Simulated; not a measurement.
Cost and result up the ladder for fac-CrCl3(py)3 (C₁₅H₁₅Cl₃CrN₃) (37 atoms). Total charge 0; quartet. Geometry: PBE-D4/def2-SVP.

```xyz
37

C     1.535    0.675    0.372
C     2.824    1.206    0.494
C     3.283    1.568    1.769
C     2.432    1.384    2.868
C     1.155    0.848    2.664
C    -2.218    0.753   -1.511
C    -2.423    1.652   -2.565
C    -1.903    2.949   -2.462
C    -1.213    3.298   -1.293
C    -1.050    2.340   -0.288
C     0.815   -2.385    0.394
C     1.426   -3.430   -0.306
C     0.759   -3.997   -1.402
C    -0.510   -3.506   -1.734
C    -1.052   -2.458   -0.980
Cl   -3.326   -1.144    0.810
Cl   -0.777   -1.653    3.034
Cl   -1.969    1.426    2.583
Cr   -1.258   -0.297    1.260
N     0.718    0.500    1.432
N    -1.524    1.078   -0.401
N    -0.393   -1.884    0.049
H     1.133    0.377   -0.608
H     3.451    1.329   -0.401
H     4.292    1.988    1.903
H     2.748    1.652    3.886
H     0.438    0.676    3.480
H    -2.673   -0.247   -1.510
H    -3.001    1.333   -3.444
H    -2.052    3.682   -3.269
H    -0.811    4.311   -1.145
H    -0.572    2.585    0.671
H     1.270   -1.956    1.297
H     2.408   -3.799    0.022
H     1.212   -4.822   -1.972
H    -1.095   -3.938   -2.559
H    -2.078   -2.096   -1.140
```

The program on 4 threads of AMD EPYC 7R13 on a shared host and a share (37 GiB) of an NVIDIA H100 80GB HBM3. Times are rough, and most runs start from the orbitals of an earlier one. PBE0-D4/def2-TZVP serves as the yardstick here, not as an exact answer. Differences are given only for rows in sets of like size (and for xTB, whose basis is part of the method), since another set adds its own error. Binding counts from free atoms at the same level (C triplet, Cl doublet, Cr septet, N quartet, H doublet; other spins of the atoms weren't run), without zero-point energy or a counterpoise term.

HSE06 is defined as in plane-wave codes, on full-range PBE exchange. Single mean-field runs in def2-SVP, def2-TZVP are fitted with def2-universal-jkfit. No other spin state of charge 0 was run. Another isomer (quartet) lies 0.58 eV lower at PBE0-D4/def2-TZVP; other spin states weren't run for this one.

Run but left out: HF/STO-3G, MP2/def2-SVP (⟨S²⟩ 5.20 to 6.68, where a pure state has 3.75).

```json
{"level": "PBE0-D4/def2-SVP", "functions": "412", "wall time": "4.9 s", "binding energy per atom (eV)": "4.88", "difference from PBE0-D4/def2-TZVP (eV)": "–"}
{"level": "PBE-D4/def2-SVP", "functions": "412", "wall time": "6 s", "binding energy per atom (eV)": "5.02", "difference from PBE0-D4/def2-TZVP (eV)": "–"}
{"level": "r2SCAN-D4/def2-TZVP", "functions": "804", "wall time": "10 s", "binding energy per atom (eV)": "4.77", "difference from PBE0-D4/def2-TZVP (eV)": "-0.03"}
{"level": "PBE0-D4/def2-TZVP", "functions": "804", "wall time": "11 s", "binding energy per atom (eV)": "4.80", "difference from PBE0-D4/def2-TZVP (eV)": "0.00"}
{"level": "PBE-D4/def2-TZVP (with forces)", "functions": "804", "wall time": "11 s", "binding energy per atom (eV)": "4.94", "difference from PBE0-D4/def2-TZVP (eV)": "0.14"}
{"level": "HSE06-D4/def2-TZVP", "functions": "804", "wall time": "12 s", "binding energy per atom (eV)": "4.81", "difference from PBE0-D4/def2-TZVP (eV)": "0.00"}
```
